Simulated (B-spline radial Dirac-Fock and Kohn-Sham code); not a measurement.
Method: configuration-average Dirac-Fock orbitals. Computed with a radial atomic solver.

Question: This computed X-ray form factor belongs to an atom or ion in its tabulated ground configuration. Which?

| sin θ/λ (Å⁻¹) | f₀ |
| --- | --- |
| 0.03 | 59.973 |
| 0.04 | 59.952 |
| 0.05 | 59.925 |
| 0.12 | 59.569 |
| 0.34 | 56.663 |
| 0.58 | 51.011 |
| 0.75 | 46.071 |
| 0.97 | 39.361 |
| 2.77 | 13.810 |

Answer: Cm³⁶⁺, with 60 electrons in [Kr] 4d10 4f14. f₀ tends to the number of electrons as s goes to zero, which the first rows give only roughly, and the rate of fall reflects the nuclear charge, 96.

Question: This computed X-ray form factor belongs to an atom or ion in its tabulated ground configuration. Which?

```
sin θ/λ (Å⁻¹)      f₀
          0.1  33.888
         0.25  33.309
          0.3  33.013
          0.7  29.235
          0.9  26.802
          1.1  24.319
          1.2  23.115
            2  15.482
            3   9.741
```

Answer: Hg⁴⁶⁺, with 34 electrons in [Ar] 3d10 4s2 4p4. f₀ tends to the number of electrons as s goes to zero, which the first rows give only roughly, and the rate of fall reflects the nuclear charge, 80.

Question: This computed X-ray form factor belongs to an atom or ion in its tabulated ground configuration. Which?

| sin θ/λ (Å⁻¹) | f₀ |
| --- | --- |
| 0.1 | 14.987 |
| 0.25 | 14.920 |
| 0.4 | 14.796 |
| 0.7 | 14.390 |
| 1.6 | 12.264 |
| 2 | 11.129 |
| 2.5 | 9.763 |
| 4 | 6.816 |
| 6 | 4.795 |

Answer: Po⁶⁹⁺, with 15 electrons in [Ne] 3s2 3p3. f₀ tends to the number of electrons as s goes to zero, which the first rows give only roughly, and the rate of fall reflects the nuclear charge, 84.

Question: This computed X-ray form factor belongs to an atom or ion in its tabulated ground configuration. Which?

| sin θ/λ (Å⁻¹) | f₀ |
| --- | --- |
| 0.07 | 36.837 |
| 0.08 | 36.787 |
| 0.1 | 36.669 |
| 0.14 | 36.356 |
| 0.16 | 36.163 |
| 0.23 | 35.311 |
| 0.39 | 32.525 |
| 0.47 | 30.847 |
| 0.67 | 26.443 |

Answer: Pm²⁴⁺, with 37 electrons in [Kr] 4d1. f₀ tends to the number of electrons as s goes to zero, which the first rows give only roughly, and the rate of fall reflects the nuclear charge, 61.
